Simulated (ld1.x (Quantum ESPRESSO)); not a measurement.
## Er PAW: all-electron and pseudo phase curves

```
Element                 : Er (Z = 68)
Generator               : ld1.x (Quantum ESPRESSO) 7.5
Type                    : PAW
Functional              : LDA (PZ)
Relativity              : scalar-relativistic
Frozen core             : [Kr] 4d10 4f11
Valence charge          : 11
Reference configuration : 5s2 5p6 5d1 6s1.5 6p0.5
Partial waves           : 5s (bound): rcut 1.60, rcutus 2.18 bohr; 6s (bound): rcut 1.60, rcutus 2.18 bohr; 5p (bound): rcut 2.20, rcutus 2.50 bohr; 6p (bound): rcut 2.20, rcutus 2.50 bohr; 5d (bound): rcut 3.00, rcutus 3.60 bohr; 5d channel at 0.15 Ry: rcut 3.00, rcutus 3.60 bohr
Local potential         : all-electron potential smoothed inside 3.50 bohr (lloc = -1)
Core correction         : a·sin(br)/r model core, default radius (core density twice the valence density)
Augmentation charge     : BESSEL, radius 1.75 bohr
```

The phase is arctan(r·u′/u) with u = r·R(r), unwrapped; energies in Ry, scanned from -6 to 5 Ry. A pole is an energy at which the radial function vanishes at the test radius. The pseudo phase is shifted by a multiple of π to meet the all-electron one at the reference energy, and phase errors are pseudo minus all-electron; the curves can meet again beyond the range given. Levels narrower than the energy grid can be missing from the lists of poles. n/a: not evaluated, since a narrow level or a reset projector energy made the automatic matching unsafe.

```json
{"channel": "s", "radius (bohr)": "3.90", "reference energy (Ry)": "-0.37", "poles, all-electron": "-4.17, 0.32, 4.17", "poles, pseudo": "-4.17, 0.32, 4.17", "unbroken range about the reference energy with phases within 0.05 rad": "below 1.9", "phase error 1 Ry above the reference energy (rad)": "+0.001"}
{"channel": "p", "radius (bohr)": "3.90", "reference energy (Ry)": "-0.13", "poles, all-electron": "1.10", "poles, pseudo": "1.10", "unbroken range about the reference energy with phases within 0.05 rad": "n/a", "phase error 1 Ry above the reference energy (rad)": "n/a"}
{"channel": "d", "radius (bohr)": "3.90", "reference energy (Ry)": "-0.21", "poles, all-electron": "-0.00, 2.61", "poles, pseudo": "-0.00, 2.65", "unbroken range about the reference energy with phases within 0.05 rad": "below 3.9", "phase error 1 Ry above the reference energy (rad)": "+0.000"}
```

Phases in the s channel:

| E (Ry) | all-electron | pseudo |
| --- | --- | --- |
| -6.00 | 1.461 | 1.461 |
| -5.74 | 1.458 | 1.458 |
| -5.48 | 1.455 | 1.455 |
| -5.22 | 1.452 | 1.452 |
| -4.96 | 1.449 | 1.449 |
| -4.70 | 1.445 | 1.445 |
| -4.44 | 1.440 | 1.440 |
| -4.18 | -1.438 | -1.421 |
| -3.92 | -1.710 | -1.710 |
| -3.66 | -1.716 | -1.716 |
| -3.40 | -1.723 | -1.723 |
| -3.14 | -1.731 | -1.731 |
| -2.88 | -1.740 | -1.740 |
| -2.62 | -1.750 | -1.750 |
| -2.36 | -1.764 | -1.764 |
| -2.10 | -1.780 | -1.780 |
| -1.84 | -1.802 | -1.802 |
| -1.58 | -1.833 | -1.833 |
| -1.32 | -1.879 | -1.879 |
| -1.06 | -1.960 | -1.960 |
| -0.80 | -2.146 | -2.146 |
| -0.54 | -2.844 | -2.844 |
| -0.28 | -4.181 | -4.181 |
| -0.02 | -4.553 | -4.553 |
| 0.24 | -4.686 | -4.686 |
| 0.50 | -4.764 | -4.763 |
| 0.76 | -4.825 | -4.824 |
| 1.02 | -4.889 | -4.888 |
| 1.28 | -4.974 | -4.971 |
| 1.54 | -5.121 | -5.114 |
| 1.80 | -5.488 | -5.463 |
| 2.06 | -6.555 | -6.497 |
| 2.32 | -7.322 | -7.301 |
| 2.58 | -7.564 | -7.556 |
| 2.84 | -7.672 | -7.668 |
| 3.10 | -7.734 | -7.731 |
| 3.36 | -7.775 | -7.774 |
| 3.62 | -7.806 | -7.805 |
| 3.88 | -7.831 | -7.830 |
| 4.14 | -7.852 | -7.852 |
| 4.40 | -7.871 | -7.872 |
| 4.66 | -7.890 | -7.891 |
| 4.92 | -7.910 | -7.912 |

The run behind this took 1.3 s of wall time on one thread (processor not recorded).
